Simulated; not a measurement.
A set of 12 reactions (ligand exchange), with CCSD(T)/CBS values in kJ/mol:

```json
{"reaction": "`BC(=C)C` + `NC(F)S` → `BNC(F)S` + `C=CC`", "ΔE": "-117.6"}
{"reaction": "`C=C([SiH3])[SiH2]O` + `O[SiH](O)O` → `O[SiH2]O[SiH](O)O` + `C=C[SiH3]`", "ΔE": "-123.1"}
{"reaction": "`FB[O][GeH3]` + H₂Se → `FB[SeH]` + `[OH][GeH3]`", "ΔE": "84.4"}
{"reaction": "`O[SiH2]/C=C/[SiH3]` + `N=C=O` → `O=C=N[SiH2]O` + `C=C[SiH3]`", "ΔE": "-101.4"}
{"reaction": "`BCSBO` + `OCF` → `OBOCF` + `BCS`", "ΔE": "-24.6"}
{"reaction": "`B[CH2][Zn][CH3]` + `C[Si](C)(C)O` → `[CH3][Zn][O][Si](C)(C)C` + `BC`", "ΔE": "-40.7"}
{"reaction": "`C=[CH][AlH][NH2]` + `O[SiH2][SiH3]` → `[NH2][AlH][O][SiH2][SiH3]` + `C=C`", "ΔE": "-161.4"}
{"reaction": "`F[SiH2]Cl` + `CN[SiH2]O` → `CN([SiH2]O)[SiH2]Cl` + H–F", "ΔE": "69.2"}
{"reaction": "`[F][GeH2][CH2]Cl` + `O[SiH3]` → `[F][GeH2][O][SiH3]` + `CCl`", "ΔE": "-73.8"}
{"reaction": "`[NH2][AlH][SiH2]S` + CH₃OH → `C[O][AlH][NH2]` + `[SiH3]S`", "ΔE": "-126.1"}
{"reaction": "`B[Si](C)(F)Cl` + `CO[SiH2]N` → `BN[SiH2]OC` + `C[SiH](F)Cl`", "ΔE": "-158.9"}
{"reaction": "`[SiH3][O][Cd][O][SiH3]` + `[CH3][AlH][TeH]` → `[CH3][AlH][Te][SiH3]` + `[OH][Cd][O][SiH3]`", "ΔE": "39.3"}
```

Calculated with an electronic-structure code (gas phase, PBE0-D4/def2-TZVP geometries, no zero-point term in ΔE). CCSD(T)/CBS is the MP2 limit (def2-TZVPP, def2-QZVPP) plus CCSD(T) − MP2 in def2-TZVPP, frozen cores. This one scheme is used for every species. Functionals use def2-TZVPP. B3LYP here is the variant with VWN-RPA as its local correlation; programs differ in this. def2 core potentials past Kr. For Cd, Ge, Se, Te outer-core shells are correlated without core-valence functions, which leaves a few kJ/mol of doubt a bond. Scalar relativity is left out up to krypton. One conformer a species, not always the lowest. Close contacts that the SMILES don't draw, and that count in the energies: S···B 2.14 Å in `BCSBO`.

Give the mean, mean absolute and largest difference (level minus CCSD(T)/CBS, kJ/mol) for: PBE-D4, r2SCAN-D4, ωB97X-V, ωB97M-V, PBE, r2SCAN, B3LYP, HF/def2-TZVPP, SCS-MP2/def2-TZVPP, CCSD/def2-TZVPP, CCSD(T)/def2-TZVPP, MP2/def2-QZVPP, HF/CBS(def2), MP2/CBS(def2). (Estimate.)

The calculation gave: 
```
             level  mean  mean absolute  largest
            PBE-D4   7.4           11.7     21.8
         r2SCAN-D4   2.2            2.9      9.4
           ωB97X-V   0.7            3.1     -7.3
           ωB97M-V   0.9            3.2     -5.7
               PBE   8.2           11.8     20.2
            r2SCAN   2.5            3.0     11.1
             B3LYP   0.6            6.4     24.8
     HF/def2-TZVPP  -7.3           22.4    -56.4
SCS-MP2/def2-TZVPP  -2.2            5.6    -12.5
   CCSD/def2-TZVPP  -0.8            5.0     13.5
CCSD(T)/def2-TZVPP   0.6            2.3      8.8
    MP2/def2-QZVPP  -1.7            3.6    -10.2
      HF/CBS(def2)  -8.3           24.0    -58.0
     MP2/CBS(def2)  -1.6            3.9      9.7
```

The largest T1 diagnostic in the set is 0.018, for `N=C=O` (customary mark 0.02).

CCSD(T)/CBS is a level of theory with its own doubt, and the functionals carry their triple-zeta basis error, so these figures describe this set and don't rank the functionals.

Wall times of runs on species here (2 to 19 atoms): PBE-D4/def2-TZVPP single point (47 runs), 0.2 to 16 s each on 2 to 4 threads, plus one NVIDIA H100 GPU for 4 of the runs; r2SCAN-D4/def2-TZVPP single point (47 runs), 0.5 to 18 s each on 2 to 4 threads, plus one NVIDIA H100 GPU for 4 of the runs; B97M-V/def2-TZVPP single point (35 runs), 0.45 to 19 s each on 2 to 4 threads, plus one NVIDIA H100 GPU for 2 of the runs; MP2/def2-QZVPP single point (34 runs), 4.3 to 42 s each on 2 to 4 threads, plus one NVIDIA H100 GPU for 4 of the runs; CCSD(T)/def2-TZVPP single point (45 runs), 0.25 s to 5.7 min each on 2 to 4 threads, plus one NVIDIA H100 GPU for 7 of the runs; PBE0-D4/def2-TZVP vibrational analysis (33 runs), 1.2 s to 2.9 min each on 2 to 4 threads, plus one NVIDIA H100 GPU for 2 of the runs. They ran on various AMD EPYC, Arm Neoverse and Intel Xeon processors (where recorded). Some hosts and some GPUs were shared with other jobs. The program was a development build.
